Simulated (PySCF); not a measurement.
**Low-lying terms of Rn (radon, neutral)**

Ground state [Rn], ¹S. Computed with PySCF 2.14 in aug-cc-pVQZ-PP with ECP60MDF, with a scalar-relativistic core potential. Vertical excitation energies in eV without spin-orbit coupling; excited terms of each kind are numbered among those the solver found. Frozen: 5s2 5p6.

```tsv
term	leading excitation	EOM-EE-CCSD
1 3P°	6p → s	7.794
1 1P°	6p → s	8.096
1 3S	6p → p	9.236
1 3D	6p → p	9.485
1 1D	6p → p	9.550
1 1P	6p → p	9.636
1 3P	6p → p	9.639
2 3P°	6p → d	9.796
1 1S	6p → p	9.853
1 3F°	6p → d	10.025
1 1F°	6p → d	10.382
1 1D°	6p → d	10.460
```

The spin-orbit splitting of the hole, absent here, rivals or exceeds the spacing of these terms, so the LS terms are model states.

Only the lower part of the computed list is shown. The solver can miss terms. Rydberg members are limited by the diffuse functions of the basis.

The PySCF run behind this took 5.7 min on one thread of Arm Neoverse V1. The host was shared with other jobs, which can slow a run.
